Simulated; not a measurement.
Ni II, 27 electrons, occupied as [Ar] 3d9.

All-electron calculation, Dirac Kohn-Sham, BLYP, spin-unpolarised, spherical densities, finite nucleus; open shells fill j = l - 1/2 first; Fermi nuclear charge, rms radius 3.7757 fm. Program: a radial shooting solver on a logarithmic mesh with Libxc functionals.

Energy parts (eV):
total: -41380.018
kinetic: 42050.310
electron-nucleus: -99307.252
Hartree: 17610.059
exchange-correlation: -1733.134

Orbitals (lengths in bohr, moments of r in powers of bohr; <r^-3> diverges for s and p1/2; r(max) is where P^2 peaks):
| orbital | occ. | eigenvalue (eV) | <1/r> | <r^-3> | <r> | r(max) |
|---|---|---|---|---|---|---|
| 1s1/2 | 2 | -8216.158 | 28.09 | - | 0.05408 | 0.03539 |
| 2s1/2 | 2 | -984.3151 | 6.097 | - | 0.2447 | 0.2046 |
| 2p1/2 | 2 | -859.2420 | 6.051 | - | 0.2130 | 0.1629 |
| 2p3/2 | 4 | -841.7332 | 5.926 | 607.5 | 0.2163 | 0.1656 |
| 3s1/2 | 2 | -114.1762 | 1.915 | - | 0.7436 | 0.6403 |
| 3p1/2 | 2 | -76.2276 | 1.781 | - | 0.7780 | 0.6429 |
| 3p3/2 | 4 | -74.0446 | 1.751 | 76.25 | 0.7886 | 0.6508 |
| 3d3/2 | 4 | -13.1460 | 1.312 | 6.567 | 1.071 | 0.6353 |
| 3d5/2 | 5 | -12.9246 | 1.302 | 6.402 | 1.081 | 0.6384 |
| 4s1/2 | 0 | -11.7377 | 0.4843 | - | 2.669 | 2.208 |
| 4p1/2 | 0 | -6.7089 | 0.3655 | - | 3.482 | 2.845 |
| 4p3/2 | 0 | -6.6256 | 0.3614 | 2.947 | 3.519 | 2.879 |

The highest occupied level is 3d5/2 at -12.925 eV. The electron density at the nucleus is 1.96e+04 e/bohr^3.

Run time: the calculation behind this took 0.16 s of wall time on one thread of Arm Neoverse N1. The host was shared, so the time is rough.
